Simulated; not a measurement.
Values are calculated unless marked as measured or tabulated.
The thorium ion Th20+, 70 electrons, occupied as [Xe] 4f14 5d2. Level of theory: Dirac Kohn-Sham, PBE, spin-unpolarised, spherical densities, point nucleus; open shells are shared between the two j in proportion to 2j + 1 (a radial shooting solver on a logarithmic mesh with Libxc functionals).

Normalised radial functions P(r) = r R(r) (large component), r in bohr:

```
   r/bohr * 4f5/2, o 5p1/2, + 5d5/2 (the largest magnitude, 1.71, reaches the edge; | marks zero, & curves that meet)
0.0009499                             &
 0.001417                             &o
 0.002114                             &o
 0.003179                             &o
 0.004743                             & o
 0.007075                             &  o
  0.01056                             &   o
  0.01587                             &     o
  0.02368                             *+     o
  0.03533                             *  +  o
   0.0527                             |&    +
  0.07925                      o      |   *   +
   0.1182                    o        |      +   *
   0.1764                           + |  o                *
   0.2631                 +           |             o            *
   0.3957                        +   o|                       *
   0.5903       o                     |            *+
   0.8806            o                |   *               +
    1.314                         o   *       +
    1.976                             &+
```

4f5/2: eigenvalue -749.61 eV, 0 radial nodes, <r> = 0.362 bohr, 90 % of the charge inside 0.560 bohr. 5p1/2: eigenvalue -614.14 eV, 3 radial nodes at r = 0.0544, 0.162, 0.387 bohr, <r> = 0.691 bohr, 90 % of the charge inside 0.973 bohr. 5d5/2: eigenvalue -457.61 eV, 2 radial nodes at r = 0.162, 0.441 bohr, <r> = 0.821 bohr, 90 % of the charge inside 1.17 bohr.

Timing: the calculation behind this needed 0.16 s on one thread (processor not recorded).
